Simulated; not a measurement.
All-electron atom: Cm40.375+ in [Ar] 3d10 4s2 4p(up 3, down 2.625) 4d10 4f10 (fractional occupations, a model configuration).

All-electron calculation, scalar-relativistic Kohn-Sham, PBEsol, spin-polarised, spherical densities, finite nucleus; open shells are filled with parallel spins first (spin-orbit coupling, left out, can overturn this in heavy ions); Fermi nuclear charge, rms radius 5.8153 fm. Program: a radial shooting solver on a logarithmic mesh with Libxc functionals.

Energy parts (hartree):
total: -30266.7021
kinetic: 36370.6768
electron-nucleus: -74030.5163
Hartree: 7833.6868
exchange-correlation: -440.5494

Orbitals (lengths in bohr, moments of r in powers of bohr; r(max) is where P^2 peaks):
| orbital | occ. | eigenvalue (hartree) | r(max) |
|---|---|---|---|
| 1s up | 1 | -4785.325 | 0.007513 |
| 1s down | 1 | -4785.308 | 0.007513 |
| 2s up | 1 | -955.3914 | 0.04520 |
| 2s down | 1 | -955.3706 | 0.04520 |
| 2p up | 3 | -792.2874 | 0.03908 |
| 2p down | 3 | -792.2628 | 0.03908 |
| 3s up | 1 | -285.4852 | 0.1281 |
| 3s down | 1 | -285.2527 | 0.1281 |
| 3p up | 3 | -240.5493 | 0.1318 |
| 3p down | 3 | -240.2998 | 0.1318 |
| 3d up | 5 | -204.1946 | 0.1079 |
| 3d down | 5 | -203.9963 | 0.1078 |
| 4s up | 1 | -112.1947 | 0.2811 |
| 4s down | 1 | -111.8464 | 0.2812 |
| 4p up | 3 | -96.97108 | 0.3006 |
| 4p down | 2.625 | -96.64750 | 0.3007 |
| 4d up | 5 | -82.85944 | 0.3002 |
| 4d down | 5 | -82.54058 | 0.3003 |
| 4f up | 7 | -68.86190 | 0.2527 |
| 4f down | 3 | -68.49931 | 0.2530 |

The highest occupied level is 4f down at -1864.0 eV. The density falls to 0.001 e/bohr^3 at r = 0.97 bohr.

The calculation behind this needed 0.27 s (wall time) on one thread (processor not recorded).
